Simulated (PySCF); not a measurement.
BF2Cl, SMILES B(F)(F)Cl. Heavy atoms are numbered as in [B:1]([F:2])([F:3])[Cl:4].

Geometry optimised at PBE-D3(BJ)/def2-TZVP.

All values below come from PBE0/def2-TZVPD (PySCF).

Mulliken values depend strongly on the basis, most of all with diffuse functions as here. ESP charges are fitted to the potential on shells at 1.4 to 2.0 van der Waals radii. Atomic charges (e), one atom of each kind:

```csv
atom,IAO,meta-Löwdin,ESP fit,Mulliken
B1,0.70,0.64,0.53,0.64
F2,-0.31,-0.28,-0.21,-0.22
Cl4,-0.08,-0.07,-0.12,-0.20
```
